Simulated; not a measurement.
Numerical settings for neutral livermorium, [Rn] 5f14 6d10 7s2 7p4. Calculated with a radial shooting solver on a logarithmic mesh with Libxc functionals: scalar-relativistic Kohn-Sham, LDA (Slater exchange, Perdew-Wang correlation), spin-polarised, spherical densities, point nucleus; open shells are filled with parallel spins first (spin-orbit coupling, left out, can overturn this in heavy ions). The defaults (mesh step 0.008 in ln r, mesh end at 40 bohr or more with all orbitals vanishing there, Anderson mixing 0.5 over 9 steps, residual threshold near 1e-9 with the energy settled to 1e-9 hartree or 1e-11 of itself, here a cap of 64 iterations) give E = -51881.028 hartree and 7p at -4.876 eV in 14 iterations. Run on one thread of a shared host, so times are rough (Arm Neoverse N1): 0.55 s of CPU time, 0.55 s wall, 14 iterations on 2728 mesh points. Changes against that run (0 stands for a change within the tolerance of the run):

setting                    iterations         converged  E (mhartree)  e(7p) (meV)  CPU (s)
mesh step in ln r 0.12              4                no      diverged            -     0.03
mesh step in ln r 0.003            14               yes             0            0      1.4
mesh step in ln r 0.2               4                no      diverged            -     0.02
mesh end (bohr) 12                 14               yes       +0.0332        +3.12     0.51
mesh end (bohr) 1                  14  level above zero     +6.59e+05    +1.67e+06     0.42
residual threshold 0.1             10               yes             0         -0.5     0.44
residual threshold 0.01            10               yes             0         -0.5     0.44
mixing 0.05                        22               yes             0            0     0.81
linear mixing, mixing 0.5          31               yes             0            0     0.96
linear mixing, mixing 1            64                no     +1.39e+06    +4.89e+03      6.7
mixing history 3                   17               yes             0            0     0.61
iteration cap 2                     2                no     -6.46e+03    -4.43e+03     0.13

Settled on a wrong energy, with an occupied level pushed above zero by the early mesh end: mesh end (bohr) 1 (+659 hartree). Apart from these: no run marked as converged misses the energy by more than 1 mhartree. A mesh that ends early acts as a hard wall.
